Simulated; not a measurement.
The gradient vanishes at this geometry of [ZrCl3]+.

```xyz
4

Zr     0.1270     0.5116     0.3187
Cl     2.0081    -0.3895    -0.5710
Cl    -0.8312    -1.0630     1.6397
Cl    -1.3039     0.9409    -1.3874
```
Charge +1, spin multiplicity 1.

Q: A frequency calculation with PBE/def2-TZVP with def2 ECPs, unrestricted follows. What does it show?

A: Minimum. Vibrational wavenumbers (cm⁻¹): 99, 115, 115, 432, 460, 460. No other multiplicity that converged ends lower. At this point <S²> = 0.00. Spin–orbit coupling is left out, which matters for heavy atoms.
